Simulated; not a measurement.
Consider the formal loss of a carbene: `CCCCCCC=O` → `CCCCCC=O` + `[CH2]` (triplet).

Computed with an electronic-structure code on PBE0-D4/def2-TZVP structures; ΔE is electronic, products minus reactants. CCSD(T)/CBS adds triple-zeta CCSD(T) − MP2 to the extrapolated MP2 energy (def2 sets, frozen cores). This one scheme is used for every species. Functionals use def2-TZVPP. B3LYP here is the variant with VWN-RPA as its local correlation; programs differ in this. HSE06 is defined as in plane-wave codes. Triplets are unrestricted, without spin–orbit coupling. One conformer a species, not always the lowest.

Problem. Is it downhill or uphill in electronic energy at CCSD(T)/CBS, and by how much? (Best estimate.)

Solution. Computed: Uphill: ΔE = +104.0 kcal/mol.

Problem. What do these levels give: B3LYP-D4, HSE06-D4, BHLYP-D4, ωB97M-V, PBE-QIDH, CCSD/def2-TZVPP? (An estimate is asked.)

Solution. The calculation gave: B3LYP-D4 101.7, HSE06-D4 103.1, BHLYP-D4 99.1, ωB97M-V 104.4, PBE-QIDH 102.8, CCSD/def2-TZVPP 98.7 kcal/mol.

Largest T1 diagnostic among the species: 0.012.

At CCSD(T), def2-SVP lies −3.7 kcal/mol from the extrapolated value and def2-TZVPP −2.5 kcal/mol. The D4 term adds +3.0 kcal/mol with B3LYP and +1.7 kcal/mol with PBE0; it sums over pairs of atoms, weighted by their polarisabilities, and B3LYP, whose exchange is more repulsive, gets the larger term. From PBE to PBE0 (25 % exact exchange), in def2-TZVPP and without D4, ΔE moves by −1.6 kcal/mol.

Wall times of runs on species here (3 to 22 atoms): PBE0-D4/def2-TZVP vibrational analysis, 1.9 s on 2 threads; PBE0-D4/def2-TZVP relaxation (3 runs), 2.4 to 34 s each on 2 threads, plus one NVIDIA H100 GPU for 2 of the runs. The processor was AMD EPYC 7R13. The hosts and some GPUs were shared, so the times are rough. The program was a development build.
